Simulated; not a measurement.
The numbers below are computed, except where a source is named.
Q: All-electron atom: Ac II in [Rn] 7s2. Level of theory: Dirac Kohn-Sham, XLYP, spin-unpolarised, spherical densities, point nucleus (a radial shooting solver on a logarithmic mesh with Libxc functionals). Some entries of the table are withheld. Estimate them.

orbital  occ.  eigenvalue (Ry)  <1/r> (bohr^-1)  r(max) (bohr)
1s1/2       2        -7857.973            116.1       0.008600
2s1/2       2        -1449.455            29.12        0.05100
2p1/2       2        -1395.870            29.02        0.03671
2p3/2       4        -1156.811            21.93        0.04526
3s1/2       2        -361.7152            10.62         0.1438
3p1/2       2        -337.4563            10.52         0.1334
3p3/2       4        -282.8677            8.649         0.1504
3d3/2       4        -244.1078            8.552         0.1160
3d5/2       6        -232.8527            8.163         0.1206
4s1/2       2        -90.21232            4.541         0.3208
4p1/2       2        -79.41275            4.428         0.3171
4p3/2       4        -65.42830            3.784         0.3507
4d3/2       4        -48.12659            3.600            (1)
4d5/2       6        -45.53606            3.464            (2)
4f5/2       6        -22.86277            3.180         0.2999
4f7/2       8        -22.21038            3.129         0.3042
5s1/2       2        -19.72870            1.983         0.6747
5p1/2       2        -15.66830            1.869         0.6976
5p3/2       4        -12.52818            1.634         0.7698
5d3/2       4         -6.62708            1.402         0.8440
5d5/2       6         -6.17325            1.352         0.8687
6s1/2       2         -3.46858           0.8278          1.463
6p1/2       2         -2.33879           0.7278          1.609
6p3/2       4         -1.83626           0.6340          1.802
7s1/2       2         -0.67208           0.3195          3.538
6d3/2       0         -0.61244              (3)          2.495
6d5/2       0         -0.57665              (4)          2.597
7p1/2       0         -0.44798           0.2608          4.251
7p3/2       0         -0.38587           0.2331          4.775

A: 
(1) 4d3/2 r(max) (bohr): 0.3393
(2) 4d5/2 r(max) (bohr): 0.3491
(3) 6d3/2 <1/r> (bohr^-1): 0.4161
(4) 6d5/2 <1/r> (bohr^-1): 0.3986

The calculation behind this needed 0.2 s on one thread of Arm Neoverse V2. The host was shared with other jobs, which can slow a run.
